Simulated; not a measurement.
Effect of the nuclear size on the mendelevium ion Md+, [Rn] 5f13 7s1. Method: Dirac Kohn-Sham, PBE, spin-unpolarised, spherical densities, finite nucleus; open shells are shared between the two j in proportion to 2j + 1; Fermi nuclear charge, rms radius 5.89 fm; computed with a radial shooting solver on a logarithmic mesh with Libxc functionals. The rms radius is varied about that value; shifts are against it.

| rms radius (fm) | total energy shift (eV) | density at nucleus (e/bohr^3) | 1s1/2 shift (meV) | 2s1/2 shift (meV) | 5p1/2 shift (meV) | 6s1/2 shift (meV) | 6p1/2 shift (meV) | 7s1/2 shift (meV) | 7p1/2 (empty) shift (meV) |
|---|---|---|---|---|---|---|---|---|---|
| 5.0731 | -230 | 1.477e+07 | -86300 | -16100 | -29.6 | -57.4 | -3.03 | -4.69 | 0.613 |
| 5.5445 | -98.9 | 1.387e+07 | -37100 | -6920 | -12.8 | -24.7 | -1.31 | -2.01 | 0.263 |
| 5.8921 | 0 | 1.328e+07 | 0.000 | 0.000 | 0.000 | 0.000 | 0.000 | 0.000 | 0.000 |
| 6.3988 | 147 | 1.252e+07 | 55200 | 10300 | 19.1 | 36.7 | 1.96 | 2.99 | -0.391 |
| 7.1766 | 380 | 1.154e+07 | 142000 | 26500 | 49.4 | 94.5 | 5.08 | 7.72 | -1.01 |

Slopes of the eigenvalues against <r^2> in GHz/fm^2, as finite differences over the two radii next to the reference (eigenvalue slopes, not the field-shift constants of lines): 1s1/2 2190000, 2s1/2 408000, 5p1/2 755, 6s1/2 1450, 6p1/2 77.3, 7s1/2 119, 7p1/2 (empty) -15.5.

Run times: 5 timed runs behind this took 0.24 s of wall time each, on one thread (processor not recorded).
